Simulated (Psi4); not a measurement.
chlorine atom (Cl), doublet. Base run: Psi4 with MP2/def2-SVP.

The Psi4 input:
```
memory 2 GB

molecule mol {
0 2
Cl    0.000000    0.000000    0.000000
}

set {
  basis def2-svp
  reference uhf
}

energy('mp2')
print_variables()
```

The base run was repeated with changes; each row names its change, and settings that it needs were set with it.

```csv
change,ΔE vs base (kcal/mol),SCF-reference <S^2>,SCF cycles
base,0.000,0.755,10
charge = 0; multiplicity = 6,959.9,8.750,9
charge = 0; multiplicity = 4,412.9,3.756,12
charge = 1; multiplicity = 3,284.4,2.006,10
charge = -1; multiplicity = 1,-45.75,0.000,9
charge = 1; multiplicity = 1,337.5,0.000,8
charge = 2; multiplicity = 2,896.9,0.757,10
```

Open shells are given as the SCF converged; they aren't shown to be the lowest states, and a large step between rows can be another state.

All states are at the same geometry, so the differences are vertical. Another spin state of an ion may lie lower. Anions depend strongly on diffuse functions, and one that lies above the neutral species isn't bound at this level. A row whose <S^2> is well above S(S+1) is a mixture of spin states.
